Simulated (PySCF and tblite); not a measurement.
Computed ¹H and ¹³C shifts (ppm) of 4 molecules with 5 carbons each, averaged over conformers at 298.15 K: GIAO PBE0/pcSseg-1 on GFN2-xTB geometries, unscaled, against TMS (¹H), TMS (¹³C) at the same level; H on other atoms than carbon is left out (PySCF, tblite).

P. ¹H: 6.75 (1H), 6.70 (1H), 5.84 (2H) ¹³C: 158.8 (1C), 144.0 (1C), 120.2 (1C), 115.0 (1C), 83.0 (1C)
Q. ¹H: 8.04 (1H), 7.98 (1H), 7.55 (1H), 7.03 (1H) ¹³C: 166.5 (1C), 159.6 (1C), 140.1 (1C), 126.8 (1C), 113.5 (1C)
R. ¹H: 8.05 (1H), 5.36 (1H), 2.63 (2H) ¹³C: 163.4 (1C), 116.3 (1C), 54.1 (1C), 18.0 (2C)
S. ¹H: 3.28 (4H) ¹³C: 205.4 (1C), 144.2 (2C), 45.6 (2C)

The molecules:
1. C5H4BrFO, SMILES FCc1ccc(Br)o1
2. C₅H₄BrFO₂, SMILES O=CO/C=C(Br)\C=C\F
3. C5H4F2O, SMILES O=C1CC(F)=C(F)C1
4. C₅H₄F₂O₂, SMILES O=CO[C@@H]1[C@@H]2[C@H]1C2(F)F

Problem. Which spectrum belongs to which molecule?

Solution. P is 1; Q is 2; R is 4; S is 3.

Assigned:
1. [F:1][CH2:2][c:3]1[cH:4][cH:5][c:6]([Br:7])[o:8]1: ¹³C: 158.8 (C3), 144.0 (C6), 120.2 (C5), 115.0 (C4), 83.0 (C2) ppm.
2. [O:1]=[CH:2][O:3]/[CH:4]=[C:5]([Br:6])\[CH:7]=[CH:8]\[F:9]: ¹³C: 166.5 (C8), 159.6 (C2), 140.1 (C4), 126.8 (C5), 113.5 (C7) ppm.
3. [O:1]=[C:2]1[CH2:3][C:4]([F:5])=[C:6]([F:7])[CH2:8]1: ¹³C: 205.4 (C2), 144.2 (C4/C6), 45.6 (C3/C8) ppm.
4. [O:1]=[CH:2][O:3][C@H:4]1[C@H:5]2[C@@H:6]1[C:7]2([F:8])[F:9]: ¹³C: 163.4 (C2), 116.3 (C7), 54.1 (C4), 18.0 (C5/C6) ppm.

Unscaled shifts at such levels can be off by 15 ppm or more for ¹³C and 0.8 ppm for ¹H.

For scale, the study of FCc1ccc(Br)o1 took 24 s on 1 thread of Arm Neoverse V1 (shared host) (rough), launched as `OMP_NUM_THREADS=1 python ens_run.py task.json out`.
